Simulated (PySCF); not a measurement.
Species: C₄H₆OSi.
SMILES: `O=C1C=CC[SiH2]1`

The closed-shell ground state was solved at several levels (PySCF, density fitting, gas phase, non-relativistic). Isolated species at its PBE0-D3(BJ)/def2-SVP geometry, gas phase.

```
             level  basis functions  HOMO (eV)  LUMO (eV)  gap (eV)  dipole (D)
    B3LYP/pcSseg-1              139      -6.39      -1.99      4.40        3.79
      PBE0/cc-pVDZ              118      -6.40      -1.61      4.79        3.59
     PBE0/pcSseg-2              307      -6.65      -1.88      4.77        3.97
     BP86/pcSseg-1              139      -5.30      -2.89      2.41        3.67
       PBE0/6-31G*              100      -6.35      -1.50      4.85        3.73
CAM-B3LYP/pcSseg-1              139      -8.01      -0.61      7.40        3.84
```

Problem. What might BHandHLYP/pcSseg-1 (139 basis functions) give for the same quantities?

Solution. HOMO -8.02 eV, LUMO -0.64 eV, gap 7.38 eV, dipole 4.01 D.

Problem. Over all these levels, which gives the widest orbital gap and which the narrowest?

Solution. CAM-B3LYP/pcSseg-1 (range-separated hybrid) has the widest, 7.40 eV, and BP86/pcSseg-1 (GGA) the narrowest, 2.41 eV. The two share the basis. From the narrowest to the widest the HOMO moves by -2.71 eV and the LUMO by +2.28 eV.

Problem. How much does the basis alone move the frontier levels among the 3 PBE0 rows?

Solution. The HOMO by 0.30 eV and the LUMO by 0.38 eV. By rising basis size (HOMO, LUMO in eV): 6-31G* -6.35, -1.50; cc-pVDZ -6.40, -1.61; pcSseg-2 -6.65, -1.88.

Problem. In the pcSseg-1 basis, how does the gap go with the fixed share of exact exchange?

Solution. BP86 (0 %) 2.41 eV; B3LYP (20 %) 4.40 eV; BHandHLYP (50 %) 7.38 eV. Each rise in the share widens the gap here.

Problem. How far do the dipole and the HOMO energy spread over the levels?

Solution. The dipole runs from 3.59 to 4.01 D (mean 3.80 D) and the HOMO from -8.02 to -5.30 eV.

Wall-clock times with 12 atoms in the input: PBE0/6-31G* NMR shielding, 8.4 s; BHandHLYP/pcSseg-1 NMR shielding, 9.2 s; B3LYP/pcSseg-1 NMR shielding, 9.7 s; PBE0/cc-pVDZ NMR shielding, 11 s; CAM-B3LYP/pcSseg-1 NMR shielding, 13 s; BP86/pcSseg-1 NMR shielding, 17 s; PBE0/pcSseg-2 NMR shielding, 45 s. They ran on one thread of Arm Neoverse V1. Each time covers all that its run computed. The hosts were shared with other jobs, which can slow a run.
